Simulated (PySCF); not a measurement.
Spin states and ions at one geometry of Pt(HCN)2

PySCF 2.14.0, RKS PBE0, Pt def2-SVP with ECP60, N def2-SVP, C def2-SVP, H def2-SVP; non-relativistic Hamiltonian with scalar-relativistic core potentials where named; density fitting; no spin-orbit coupling; singlets restricted, open shells unrestricted. The geometry is relaxed for charge 0, singlet, vacuum:

```xyz
7

Pt    0.0000    0.0000    0.0000
N     0.0000    0.0000    1.9040
C     0.0000    0.0000    3.0615
H     0.0000    0.0000    4.1389
N     0.0000    0.0000   -1.9040
C     0.0000    0.0000   -3.0615
H     0.0000    0.0000   -4.1389
```

Energies count from the relaxed state; an electron taken off or put on is at rest in vacuum. Charges and spins are Mulliken's.

```tsv
state	energy (eV)	spin squared	charge on Pt1 (e)	spin on Pt1 (e)	dipole about the centre of mass (D)
charge 0, singlet, vacuum	0.00	0.00	-0.12	0.00	0.00
charge +1, doublet, vacuum	7.25	0.75	0.59	1.01	0.00
```

Q: What does the state charge 0, triplet, vacuum give?

A: energy (eV) 3.18, spin squared 2.01, charge on Pt1 (e) 0.25, spin on Pt1 (e) 1.22, dipole about the centre of mass (D) 0.00.

With an electron taken off (doublet) the charges change, summed by element, by Pt +0.71 e, N -0.13 e, C +0.30 e, H +0.12 e. The vertical ionisation energy is 7.25 eV, against −ε(HOMO) = 5.45 eV of the relaxed state. The level lies 1.8 eV too high, as is usual for semilocal functionals and global hybrids, which keep a self-interaction error.

Open shells may have lower solutions than those found.

Cost: 4 timed runs behind this (inputs of 7 atoms) took 2.5 to 18 s of wall time each, on 2 threads of Arm Neoverse V2. The hosts were shared, so the times are rough.
